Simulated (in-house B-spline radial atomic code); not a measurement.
**Rn3+: [Xe] 4f14 5d10 6s2 6p3**

Level of theory: Dirac-Kohn-Sham PBE0, spherical fractional occupations, Fermi nucleus of rms radius 5.6915 fm; calculated with a radial B-spline atomic code at the basis-set limit.

Screening seen three ways: the hydrogenic charge with the same mean radius, Z_r = [3n² - l(l+1)]/(2<r>), the one with the same energy, Z_e = n√(-2ε), and Slater's rules. Values are occupation-weighted means over j. An effective charge above Z reflects the relativistic contraction of the inner shells.

```json
{"shell": "1s", "electrons": "2", "ε (eV)": "-98568", "<r> (bohr)": "0.01505", "Z_r": "99.70", "Z_e": "85.12", "Slater": "85.70"}
{"shell": "2s", "electrons": "2", "ε (eV)": "-18002", "<r> (bohr)": "0.06252", "Z_r": "95.96", "Z_e": "72.75", "Slater": "81.85"}
{"shell": "2p", "electrons": "6", "ε (eV)": "-15487", "<r> (bohr)": "0.05732", "Z_r": "87.23", "Z_e": "67.48", "Slater": "81.85"}
{"shell": "3s", "electrons": "2", "ε (eV)": "-4457.9", "<r> (bohr)": "0.1625", "Z_r": "83.08", "Z_e": "54.30", "Slater": "74.75"}
{"shell": "3p", "electrons": "6", "ε (eV)": "-3731.7", "<r> (bohr)": "0.1646", "Z_r": "75.94", "Z_e": "49.68", "Slater": "74.75"}
{"shell": "3d", "electrons": "10", "ε (eV)": "-2940.7", "<r> (bohr)": "0.1506", "Z_r": "69.72", "Z_e": "44.10", "Slater": "64.85"}
{"shell": "4s", "electrons": "2", "ε (eV)": "-1097.5", "<r> (bohr)": "0.3565", "Z_r": "67.33", "Z_e": "35.93", "Slater": "58.25"}
{"shell": "4p", "electrons": "6", "ε (eV)": "-855.32", "<r> (bohr)": "0.3795", "Z_r": "60.60", "Z_e": "31.71", "Slater": "58.25"}
{"shell": "4d", "electrons": "10", "ε (eV)": "-562.39", "<r> (bohr)": "0.3986", "Z_r": "52.68", "Z_e": "25.72", "Slater": "46.85"}
{"shell": "4f", "electrons": "14", "ε (eV)": "-255.37", "<r> (bohr)": "0.4073", "Z_r": "44.19", "Z_e": "17.33", "Slater": "35.45"}
{"shell": "5s", "electrons": "2", "ε (eV)": "-239.57", "<r> (bohr)": "0.7711", "Z_r": "48.63", "Z_e": "20.98", "Slater": "28.35"}
{"shell": "5p", "electrons": "6", "ε (eV)": "-167.24", "<r> (bohr)": "0.8677", "Z_r": "42.06", "Z_e": "17.53", "Slater": "28.35"}
{"shell": "5d", "electrons": "10", "ε (eV)": "-80.311", "<r> (bohr)": "1.07", "Z_r": "32.25", "Z_e": "12.15", "Slater": "14.85"}
{"shell": "6s", "electrons": "2", "ε (eV)": "-52.624", "<r> (bohr)": "1.783", "Z_r": "30.29", "Z_e": "11.80", "Slater": "9.30"}
{"shell": "6p", "electrons": "3", "ε (eV)": "-35.009", "<r> (bohr)": "2.162", "Z_r": "24.51", "Z_e": "9.62", "Slater": "9.30"}
```

The least bound orbital is 6p3/2 at -33.39 eV, and it is also the most diffuse (<r> = 2.232 bohr).

Spin-orbit splittings of the orbital energies (j = l + 1/2 above j = l - 1/2 when positive): 2p 2751 eV, 3p 624.2 eV, 3d 130.4 eV, 4p 157.4 eV, 4d 29.4 eV, 4f 7.091 eV, 5p 32.93 eV, 5d 4.521 eV, 6p 4.855 eV.

For the 1s electron the small component carries 10.9 % of the norm, the zero-frequency Breit interaction raises the level by 404.3 eV, self-energy by 268 eV, and vacuum polarisation lowers it by 60.77 eV.

Caution: exact exchange at fractional occupations of open shells leaves self-interaction of up to several eV.

Time and hardware: the calculation behind this took 2.5 s of wall time on one thread (processor not recorded).
